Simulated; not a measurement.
C4H10O, SMILES CCCCO.

The structure is a stationary point at PBE0-D3(BJ)/def2-SVP. One conformer was computed; it need not be the lowest.

Two levels are set side by side: PBE/def2-TZVPD and CAM-B3LYP/def2-TZVPD. Energy differences of separate SCF runs at the same geometry; the states with an electron removed or added have multiplicity 2 and 2. Differences are taken from unrounded values.

```
quantity                           CAM-B3LYP
---------------------------------  ---------
vertical ionisation energy (eV)        10.49
vertical singlet–triplet gap (eV)       6.59
```

What does PBE give, and how far is it from CAM-B3LYP? (The exact figures need the calculation; the answer reports its results.)


```
quantity                            PBE  PBE minus CAM-B3LYP
---------------------------------  ----  -------------------
vertical ionisation energy (eV)    9.75                -0.73
vertical singlet–triplet gap (eV)  6.17                -0.42
```
